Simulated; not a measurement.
Molecular dynamics of BrH5Sn

input.yaml

```yaml
crystal:
  periodic: [false, false, false]
  atoms:
    - { symbol: Sn, position_ang: [-0.17336, 0.0, -0.130657] }
    - { symbol: H, position_ang: [-0.048224, -1.0e-06, 1.858666] }
    - { symbol: H, position_ang: [1.553085, 0.0, -0.01013] }
    - { symbol: H, position_ang: [-0.682134, 1.485164, -0.777205] }
    - { symbol: H, position_ang: [-0.682134, -1.485164, -0.777204] }
    - { symbol: Br, position_ang: [-2.748744, 0.0, 1.357278] }
    - { symbol: H, position_ang: [-0.970187, 0.0, 1.887351] }
basis:
  gaussian: { orbitals: def2-SVP }
hamiltonian:
  xc: pbe0
md:
  timestep: 0.5
  n_steps: 200
  ensemble: nve
  temperature: 100.0
  initial_velocities: maxwell_boltzmann
  seed: 11978
```

Command:

```bash
$ dft run input.yaml --threads 1 --pin off --max-ram 2048MiB --backend cpu --events-out ev --progress --plain --runs-dir out
```

It starts at the highest image of a converged band, a first-order saddle point between two minima.

Output, in part (one step line in 3, the closing report, with atoms numbered from 0):

```
md step     0: t =     0.00 fs  T =   100.0 K  F+E_penalty+E_count = -75940.36691797 eV  E_kin = 0.064630 eV  conserved = -75940.30228797 eV  (26 SCF iters)
md step     3: t =     1.50 fs  T =    92.2 K  F+E_penalty+E_count = -75940.36185713 eV  E_kin = 0.059588 eV  conserved = -75940.30226951 eV  (24 SCF iters)
md step     6: t =     3.00 fs  T =    73.0 K  F+E_penalty+E_count = -75940.34942982 eV  E_kin = 0.047208 eV  conserved = -75940.30222153 eV  (24 SCF iters)
md step     9: t =     4.50 fs  T =    52.8 K  F+E_penalty+E_count = -75940.33629238 eV  E_kin = 0.034116 eV  conserved = -75940.30217612 eV  (23 SCF iters)
md step    12: t =     6.00 fs  T =    41.2 K  F+E_penalty+E_count = -75940.32879749 eV  E_kin = 0.026642 eV  conserved = -75940.30215575 eV  (23 SCF iters)
md step    15: t =     7.50 fs  T =    43.0 K  F+E_penalty+E_count = -75940.32997282 eV  E_kin = 0.027814 eV  conserved = -75940.30215841 eV  (23 SCF iters)
md step    18: t =     9.00 fs  T =    58.1 K  F+E_penalty+E_count = -75940.33968942 eV  E_kin = 0.037522 eV  conserved = -75940.30216713 eV  (24 SCF iters)
md step    21: t =    10.50 fs  T =    84.6 K  F+E_penalty+E_count = -75940.35683081 eV  E_kin = 0.054660 eV  conserved = -75940.30217095 eV  (25 SCF iters)
md step    24: t =    12.00 fs  T =   122.0 K  F+E_penalty+E_count = -75940.38102463 eV  E_kin = 0.078859 eV  conserved = -75940.30216563 eV  (25 SCF iters)
md step    27: t =    13.50 fs  T =   172.5 K  F+E_penalty+E_count = -75940.41362938 eV  E_kin = 0.111486 eV  conserved = -75940.30214344 eV  (25 SCF iters)
md step    30: t =    15.00 fs  T =   242.0 K  F+E_penalty+E_count = -75940.45855555 eV  E_kin = 0.156414 eV  conserved = -75940.30214191 eV  (25 SCF iters)
md step    33: t =    16.50 fs  T =   332.0 K  F+E_penalty+E_count = -75940.51690939 eV  E_kin = 0.214577 eV  conserved = -75940.30233287 eV  (24 SCF iters)
md step    36: t =    18.00 fs  T =   409.1 K  F+E_penalty+E_count = -75940.56721564 eV  E_kin = 0.264379 eV  conserved = -75940.30283654 eV  (24 SCF iters)
md step    39: t =    19.50 fs  T =   404.0 K  F+E_penalty+E_count = -75940.56386971 eV  E_kin = 0.261084 eV  conserved = -75940.30278566 eV  (24 SCF iters)
md step    42: t =    21.00 fs  T =   376.6 K  F+E_penalty+E_count = -75940.54492988 eV  E_kin = 0.243368 eV  conserved = -75940.30156180 eV  (22 SCF iters)
md step    45: t =    22.50 fs  T =   535.8 K  F+E_penalty+E_count = -75940.64847504 eV  E_kin = 0.346256 eV  conserved = -75940.30221911 eV  (24 SCF iters)
md step    48: t =    24.00 fs  T =   768.4 K  F+E_penalty+E_count = -75940.80006259 eV  E_kin = 0.496600 eV  conserved = -75940.30346291 eV  (24 SCF iters)
md step    51: t =    25.50 fs  T =   838.0 K  F+E_penalty+E_count = -75940.84465126 eV  E_kin = 0.541604 eV  conserved = -75940.30304721 eV  (24 SCF iters)
md step    54: t =    27.00 fs  T =   794.0 K  F+E_penalty+E_count = -75940.81539824 eV  E_kin = 0.513132 eV  conserved = -75940.30226671 eV  (25 SCF iters)
md step    57: t =    28.50 fs  T =   791.4 K  F+E_penalty+E_count = -75940.81337825 eV  E_kin = 0.511482 eV  conserved = -75940.30189585 eV  (24 SCF iters)
md step    60: t =    30.00 fs  T =   907.0 K  F+E_penalty+E_count = -75940.88845974 eV  E_kin = 0.586226 eV  conserved = -75940.30223423 eV  (24 SCF iters)
md step    63: t =    31.50 fs  T =  1066.5 K  F+E_penalty+E_count = -75940.99257149 eV  E_kin = 0.689289 eV  conserved = -75940.30328221 eV  (24 SCF iters)
md step    66: t =    33.00 fs  T =  1088.2 K  F+E_penalty+E_count = -75941.00656461 eV  E_kin = 0.703336 eV  conserved = -75940.30322874 eV  (24 SCF iters)
md step    69: t =    34.50 fs  T =  1024.6 K  F+E_penalty+E_count = -75940.96379788 eV  E_kin = 0.662188 eV  conserved = -75940.30160950 eV  (22 SCF iters)
md step    72: t =    36.00 fs  T =  1123.1 K  F+E_penalty+E_count = -75941.02886917 eV  E_kin = 0.725872 eV  conserved = -75940.30299732 eV  (24 SCF iters)
md step    75: t =    37.50 fs  T =  1176.2 K  F+E_penalty+E_count = -75941.06380072 eV  E_kin = 0.760165 eV  conserved = -75940.30363576 eV  (24 SCF iters)
md step    78: t =    39.00 fs  T =  1050.2 K  F+E_penalty+E_count = -75940.98109931 eV  E_kin = 0.678727 eV  conserved = -75940.30237221 eV  (24 SCF iters)
md step    81: t =    40.50 fs  T =   959.2 K  F+E_penalty+E_count = -75940.92169596 eV  E_kin = 0.619911 eV  conserved = -75940.30178539 eV  (24 SCF iters)
md step    84: t =    42.00 fs  T =  1029.5 K  F+E_penalty+E_count = -75940.96753470 eV  E_kin = 0.665355 eV  conserved = -75940.30218014 eV  (25 SCF iters)
md step    87: t =    43.50 fs  T =  1181.1 K  F+E_penalty+E_count = -75941.06646808 eV  E_kin = 0.763362 eV  conserved = -75940.30310604 eV  (24 SCF iters)
md step    90: t =    45.00 fs  T =  1223.7 K  F+E_penalty+E_count = -75941.09447032 eV  E_kin = 0.790848 eV  conserved = -75940.30362186 eV  (23 SCF iters)
md step    93: t =    46.50 fs  T =  1092.8 K  F+E_penalty+E_count = -75941.00820972 eV  E_kin = 0.706258 eV  conserved = -75940.30195131 eV  (43 SCF iters)
md step    96: t =    48.00 fs  T =  1083.8 K  F+E_penalty+E_count = -75941.00201870 eV  E_kin = 0.700472 eV  conserved = -75940.30154666 eV  (43 SCF iters)
md step    99: t =    49.50 fs  T =  1258.9 K  F+E_penalty+E_count = -75941.11707022 eV  E_kin = 0.813655 eV  conserved = -75940.30341492 eV  (43 SCF iters)
md step   102: t =    51.00 fs  T =  1306.9 K  F+E_penalty+E_count = -75941.14788297 eV  E_kin = 0.844649 eV  conserved = -75940.30323424 eV  (43 SCF iters)
md step   105: t =    52.50 fs  T =  1222.1 K  F+E_penalty+E_count = -75941.09220848 eV  E_kin = 0.789832 eV  conserved = -75940.30237653 eV  (44 SCF iters)
md step   108: t =    54.00 fs  T =  1172.8 K  F+E_penalty+E_count = -75941.05993271 eV  E_kin = 0.757962 eV  conserved = -75940.30197118 eV  (44 SCF iters)
md step   111: t =    55.50 fs  T =  1247.8 K  F+E_penalty+E_count = -75941.10865687 eV  E_kin = 0.806456 eV  conserved = -75940.30220085 eV  (23 SCF iters)
md step   114: t =    57.00 fs  T =  1389.7 K  F+E_penalty+E_count = -75941.20130993 eV  E_kin = 0.898143 eV  conserved = -75940.30316669 eV  (23 SCF iters)
md step   117: t =    58.50 fs  T =  1418.8 K  F+E_penalty+E_count = -75941.22018135 eV  E_kin = 0.916959 eV  conserved = -75940.30322238 eV  (23 SCF iters)
md step   120: t =    60.00 fs  T =  1349.1 K  F+E_penalty+E_count = -75941.17358718 eV  E_kin = 0.871902 eV  conserved = -75940.30168474 eV  (22 SCF iters)
md step   123: t =    61.50 fs  T =  1408.7 K  F+E_penalty+E_count = -75941.21319612 eV  E_kin = 0.910457 eV  conserved = -75940.30273884 eV  (23 SCF iters)
md step   126: t =    63.00 fs  T =  1443.8 K  F+E_penalty+E_count = -75941.23664474 eV  E_kin = 0.933160 eV  conserved = -75940.30348479 eV  (23 SCF iters)
md step   129: t =    64.50 fs  T =  1316.7 K  F+E_penalty+E_count = -75941.15344712 eV  E_kin = 0.850976 eV  conserved = -75940.30247065 eV  (23 SCF iters)
md step   132: t =    66.00 fs  T =  1205.0 K  F+E_penalty+E_count = -75941.08053150 eV  E_kin = 0.778782 eV  conserved = -75940.30174946 eV  (23 SCF iters)
md step   135: t =    67.50 fs  T =  1261.2 K  F+E_penalty+E_count = -75941.11701600 eV  E_kin = 0.815107 eV  conserved = -75940.30190903 eV  (23 SCF iters)
md step   138: t =    69.00 fs  T =  1451.2 K  F+E_penalty+E_count = -75941.24080610 eV  E_kin = 0.937939 eV  conserved = -75940.30286723 eV  (23 SCF iters)
md step   141: t =    70.50 fs  T =  1576.8 K  F+E_penalty+E_count = -75941.32286998 eV  E_kin = 1.019111 eV  conserved = -75940.30375945 eV  (23 SCF iters)
md step   144: t =    72.00 fs  T =  1491.7 K  F+E_penalty+E_count = -75941.26656575 eV  E_kin = 0.964087 eV  conserved = -75940.30247873 eV  (23 SCF iters)
md step   147: t =    73.50 fs  T =  1431.7 K  F+E_penalty+E_count = -75941.22666381 eV  E_kin = 0.925339 eV  conserved = -75940.30132449 eV  (22 SCF iters)
md step   150: t =    75.00 fs  T =  1576.9 K  F+E_penalty+E_count = -75941.32227759 eV  E_kin = 1.019146 eV  conserved = -75940.30313187 eV  (23 SCF iters)
md step   153: t =    76.50 fs  T =  1643.6 K  F+E_penalty+E_count = -75941.36575258 eV  E_kin = 1.062281 eV  conserved = -75940.30347122 eV  (23 SCF iters)
md step   156: t =    78.00 fs  T =  1542.0 K  F+E_penalty+E_count = -75941.29916135 eV  E_kin = 0.996595 eV  conserved = -75940.30256654 eV  (23 SCF iters)
md step   159: t =    79.50 fs  T =  1439.2 K  F+E_penalty+E_count = -75941.23213851 eV  E_kin = 0.930176 eV  conserved = -75940.30196258 eV  (23 SCF iters)
md step   162: t =    81.00 fs  T =  1461.5 K  F+E_penalty+E_count = -75941.24666934 eV  E_kin = 0.944560 eV  conserved = -75940.30210910 eV  (23 SCF iters)
md step   165: t =    82.50 fs  T =  1572.8 K  F+E_penalty+E_count = -75941.31954141 eV  E_kin = 1.016532 eV  conserved = -75940.30300905 eV  (23 SCF iters)
md step   168: t =    84.00 fs  T =  1598.2 K  F+E_penalty+E_count = -75941.33631387 eV  E_kin = 1.032947 eV  conserved = -75940.30336663 eV  (23 SCF iters)
md step   171: t =    85.50 fs  T =  1499.8 K  F+E_penalty+E_count = -75941.27111678 eV  E_kin = 0.969326 eV  conserved = -75940.30179067 eV  (23 SCF iters)
md step   174: t =    87.00 fs  T =  1524.7 K  F+E_penalty+E_count = -75941.28779228 eV  E_kin = 0.985438 eV  conserved = -75940.30235399 eV  (23 SCF iters)
md step   177: t =    88.50 fs  T =  1586.9 K  F+E_penalty+E_count = -75941.32929938 eV  E_kin = 1.025621 eV  conserved = -75940.30367815 eV  (23 SCF iters)
md step   180: t =    90.00 fs  T =  1466.0 K  F+E_penalty+E_count = -75941.25013924 eV  E_kin = 0.947471 eV  conserved = -75940.30266841 eV  (23 SCF iters)
md step   183: t =    91.50 fs  T =  1326.1 K  F+E_penalty+E_count = -75941.15879222 eV  E_kin = 0.857072 eV  conserved = -75940.30172000 eV  (23 SCF iters)
md step   186: t =    93.00 fs  T =  1358.6 K  F+E_penalty+E_count = -75941.17995719 eV  E_kin = 0.878054 eV  conserved = -75940.30190333 eV  (23 SCF iters)
md step   189: t =    94.50 fs  T =  1531.8 K  F+E_penalty+E_count = -75941.29280160 eV  E_kin = 0.989986 eV  conserved = -75940.30281572 eV  (23 SCF iters)
md step   192: t =    96.00 fs  T =  1652.5 K  F+E_penalty+E_count = -75941.37175739 eV  E_kin = 1.068036 eV  conserved = -75940.30372142 eV  (23 SCF iters)
md step   195: t =    97.50 fs  T =  1565.6 K  F+E_penalty+E_count = -75941.31453157 eV  E_kin = 1.011838 eV  conserved = -75940.30269316 eV  (23 SCF iters)
md step   198: t =    99.00 fs  T =  1478.1 K  F+E_penalty+E_count = -75941.25655528 eV  E_kin = 0.955310 eV  conserved = -75940.30124495 eV  (22 SCF iters)
md step   200: t =   100.00 fs  T =  1556.6 K  F+E_penalty+E_count = -75941.30837667 eV  E_kin = 1.006037 eV  conserved = -75940.30233972 eV  (22 SCF iters)
Total energy: -75941.30840812 eV, -2790.7916091308 hartree
Atom 0 at     0.164850    -0.001052    -0.304549 Å, force     0.710490     0.255420     0.686970 eV/Å
Atom 1 at     1.688990     0.211877     0.644574 Å, force    -0.847195    -0.149698    -0.704406 eV/Å
Atom 2 at     0.380997     0.089405    -1.996782 Å, force     0.175766    -0.113740    -0.021301 eV/Å
Atom 3 at    -0.882360     1.290719     0.102042 Å, force     0.083728     0.006304     0.024745 eV/Å
Atom 4 at    -0.552836    -1.483864     0.169978 Å, force     0.082906     0.029362    -0.092849 eV/Å
Atom 5 at    -3.213890     0.000755     1.643838 Å, force     1.574799     0.044554     0.993269 eV/Å
Atom 6 at    -4.422570    -0.044124     1.024995 Å, force    -1.780494    -0.072202    -0.886428 eV/Å
Dipole moment:    -0.252747    -0.031055    -0.116543 e Å
```

The run went to its last step. The conserved energy stayed within 0.22 meV per atom of its start (net change -0.0074 meV per atom), so the integration is sound. The kinetic energy rose, since the run started high on the potential surface and went downhill. It ends in pieces (BrH + H4Sn), so much of that is their flight and rotation, not heat. A run of 0.1 ps of so small a system gives no equilibrium averages. The orbitals stay closed-shell, which can raise the energy where a bond breaks towards radicals; this wasn't checked here.

Between its relaxed ends the band would form Sn1–Br6, H2–H7 and break Sn1–H2, Br6–H7. These pairs go: Sn1–Br6 2.97 → 3.90 Å, H2–H7 0.92 → 6.13 Å, Sn1–H2 1.99 → 1.81 Å, Br6–H7 1.86 → 1.36 Å. In the last frame they stand as before the step (other bonds may differ from the relaxed reactants and products). It ends as BrH + H4Sn. Pairs count as bonded within 1.25 times the sum of covalent radii (0.12 Å more for H–H).

Last frame:

```xyz
7
Properties=species:S:1:pos:R:3
Sn 0.165 -0.001 -0.304
H 1.689 0.212 0.645
H 0.381 0.089 -1.997
H -0.882 1.291 0.102
H -0.553 -1.484 0.170
Br -3.214 0.001 1.644
H -4.423 -0.044 1.025
```

Run time: 6.8 min on 1 thread of Intel(R) Xeon(R) 6975P-C (Granite Rapids), with other jobs on the host, peak memory 0.2 GiB.
